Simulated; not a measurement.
Isoelectronic series with 41 electrons, all held in the configuration [Kr] 4d4 5s1, which need not be the ground one along the series. Calculated with a radial shooting solver on a logarithmic mesh with Libxc functionals: Dirac Kohn-Sham, BLYP, spin-unpolarised, spherical densities, finite nucleus; open shells fill j = l - 1/2 first; Fermi nuclear charge, rms radius of each element as measured or else 0.836 A^(1/3) + 0.57 fm. Total energies (hartree) and orbital eigenvalues (eV) (* marks an orbital that is empty in some or all of the ions):

| ion | E (hartree) | 4d5/2* | 4d3/2 | 5s1/2 | 4p3/2 | 4p1/2 |
|---|---|---|---|---|---|---|
| Nb | -3820.59776 | -2.7860 | -2.9390 | -3.9028 | -33.5645 | -35.6774 |
| In8+ | -5862.99412 | -149.6251 | -150.8854 | -105.0683 | -213.3643 | -220.9963 |
| La16+ | -8399.8127 | -421.5110 | -425.3646 | -290.2904 | -518.7753 | -538.6274 |
| Tb24+ | -11455.7118 | -806.6490 | -815.4777 | -554.9108 | -939.6680 | -982.4301 |
| Ta32+ | -15065.1264 | -1302.872 | -1320.176 | -900.8944 | -1475.467 | -1557.481 |
| Tl40+ | -19274.7142 | -1909.623 | -1940.268 | -1332.457 | -2127.274 | -2272.796 |
| Ac48+ | -24147.4662 | -2626.937 | -2677.422 | -1855.838 | -2896.982 | -3141.510 |
| Bk56+ | -29771.4226 | -3455.118 | -3533.872 | -2479.852 | -3787.017 | -4182.440 |
| Db64+ | -36272.4339 | -4394.585 | -4512.291 | -3216.881 | -4800.217 | -5423.239 |

4d5/2 drops below 5s1/2 between Nb and In8+. 4d3/2 drops below 5s1/2 between Nb and In8+.

Time and hardware: 9 timed runs behind this needed 0.1 to 0.12 s of wall time each (median 0.11 s), on one thread (processor not recorded).
